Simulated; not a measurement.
Reactions of CH₃ClF₂OSi (`OC(F)(F)[SiH2]Cl`).

Calculated with an electronic-structure code (gas phase, PBE0-D4/def2-TZVP geometries, no zero-point term in ΔE). CCSD(T)/CBS adds triple-zeta CCSD(T) − MP2 to the extrapolated MP2 energy (def2 sets, frozen cores). This one scheme is used for every species. Functionals use def2-TZVPP. One conformer a species, not always the lowest.

| reaction | r2SCAN-D4 (kJ/mol) | MP2/CBS(def2) (kJ/mol) | CCSD(T)/CBS(def2) (kJ/mol) |
| --- | --- | --- | --- |
| `OC(F)(F)[SiH2]Cl` + `CB(C)N` → `OC(F)(F)[SiH3]` + `CB(N)CCl` | 163 | 166 | 159 |
| `OC(F)(F)[SiH2]Cl` + `CO[SiH3]` → `CO[SiH2][SiH2]Cl` + `OC(F)F` | -29 | -26 | -28 |
| `OC(F)(F)[SiH2]Cl` + `COC1OB1F` → `FB1OC1[SiH2]Cl` + `COC(O)(F)F` | -55 | -57 | -56 |
| `OC(F)(F)[SiH2]Cl` → `OC(F)F` + `[SiH]Cl` | 179 | 176 | 161 |
| `OC(F)(F)[SiH2]Cl` + H₂O → `O[SiH2]C(O)(F)F` + HCl | 1 | 6 | 2 |
| `OC(F)(F)[SiH2]Cl` → `O[Si](F)(F)CCl` | -416 | -459 | -441 |
| `OC(F)(F)[SiH2]Cl` + `N[SiH3]` → `OC(F)(F)N[SiH3]` + `[SiH3]Cl` | -13 | -9 | -10 |
| `OC(F)(F)[SiH2]Cl` + CH₄ → `C[SiH2]C(O)(F)F` + HCl | 95 | 97 | 92 |
| `OC(F)(F)[SiH2]Cl` + H₂S → `OC(F)(S)[SiH2]Cl` + H–F | 27 | 2 | 13 |
| `OC(F)(F)[SiH2]Cl` + `[OH][Al]([OH])[O][SiH3]` → `O[SiH2]C(O)(F)F` + `[OH][Al]([Cl])[O][SiH3]` | -25 | -24 | -25 |

Largest T1 diagnostic: 0.014, for `COC1OB1F`.

Wall-clock times of runs on species here: CCSD(T)/def2-TZVPP single point (25 runs), 0.25 s to 4.9 min each. They ran on 2 to 4 threads of various AMD EPYC, Arm Neoverse and Intel Xeon processors (where recorded), plus one NVIDIA H100 GPU for one of the runs. Some shared hosts and GPUs; development build.
